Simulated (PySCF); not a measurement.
A species of formula C2H12SSi4 has this rotational fingerprint, computed with PBE0/pcSseg-1 in PySCF (dipole) on a GFN2-xTB geometry, gas phase:

```
Rotational constants : A = 1267, B = 779.9, C = 557.9 MHz
Dipole components    : |μa| = 0.02 D, |μb| = 0.33 D, |μc| = 0.38 D
Inertial defect      : -141.07 u·Å²
κ                    : -0.37
```

Problem. Which structure is it? (One computed conformer of each.)
A. `[CH2:1]=[CH:2][Si:3]([SiH3:4])([SiH3:5])[S:6][SiH3:7]` with C1–C2–Si3–Si4 115°, C2–Si3–S6–Si7 179°
B. `[CH3:1][S:2][Si:3]1([CH3:4])[SiH2:5][SiH2:6][SiH2:7]1` with C1–S2–Si3–C4 178°
C. `[CH2:1]=[CH:2][S:3][SiH2:4][SiH2:5][SiH2:6][SiH3:7]` with C1–C2–S3–Si4 -2°, C2–S3–Si4–Si5 -174°, S3–Si4–Si5–Si6 40°, Si4–Si5–Si6–Si7 143°
D. `[CH3:1][S:2][Si@@H:3]1[SiH2:4][SiH2:5][Si@@H:6]1[CH3:7]` with C1–S2–Si3–Si4 -69°
E. `[CH3:1][S:2][CH2:3][SiH:4]1[SiH2:5][SiH2:6][SiH2:7]1` with C1–S2–C3–Si4 65°, S2–C3–Si4–Si5 169°
F. `[CH3:1][S:2][Si@@H:3]1[SiH2:4][CH2:5][SiH2:6][SiH2:7]1` with C1–S2–Si3–Si4 61°, S2–Si3–Si4–C5 -145°, Si3–Si4–C5–Si6 42°, Si4–C5–Si6–Si7 -41°, C5–Si6–Si7–Si3 19°

Solution. D. It is CS[Si@@H]1[SiH2][SiH2][Si@@H]1C, an asymmetric top, point group C1. The candidates at the same level (rigid rotor, commonest isotopes):

| SMILES | A (MHz) | B (MHz) | C (MHz) | μa (D) | μb (D) | μc (D) | Δ (u·Å²) | point group | rotor |
| --- | --- | --- | --- | --- | --- | --- | --- | --- | --- |
| CS[Si@@H]1[SiH2]C[SiH2][SiH2]1 | 1428 | 706.6 | 582.8 | 1.54 | 0.11 | 0.72 | -201.84 | C1 | asymmetric top |
| CS[Si@@H]1[SiH2][SiH2][Si@@H]1C | 1267 | 779.9 | 557.9 | 0.02 | 0.33 | 0.38 | -141.07 | C1 | asymmetric top |
| C=C[Si]([SiH3])([SiH3])S[SiH3] | 940.9 | 699.9 | 695.2 | 0.40 | 0.15 | 0.68 | -532.24 | near Cs | – |
| CSC[SiH]1[SiH2][SiH2][SiH2]1 | 1832 | 550.6 | 454.4 | 0.71 | 0.73 | 0.45 | -81.71 | C1 | asymmetric top |
| CS[Si]1(C)[SiH2][SiH2][SiH2]1 | 1256 | 712.6 | 692.4 | 0.73 | 0.02 | 0.05 | -381.77 | near Cs | – |
| C=CS[SiH2][SiH2][SiH2][SiH3] | 2567 | 344.3 | 320.3 | 0.28 | 0.78 | 0.57 | -87.06 | C1 | near-prolate asymmetric top |

`CS[Si]1(C)[SiH2][SiH2][SiH2]1` has C 24 % too high; `CS[Si@@H]1[SiH2]C[SiH2][SiH2]1` has A 13 % too high; `C=CS[SiH2][SiH2][SiH2][SiH3]` has A 103 % too high; `CSC[SiH]1[SiH2][SiH2][SiH2]1` has A 45 % too high; `C=C[Si]([SiH3])([SiH3])S[SiH3]` has A 26 % too low. No structure here is proved a minimum.

Run times: 6 timed runs behind this (PBE0/pcSseg-1 NMR shielding; inputs of 19 atoms) took 45 s to 1.7 min of wall time each (median 67 s), on one thread of Arm Neoverse N1 or Arm Neoverse V2. The hosts were shared with other jobs.
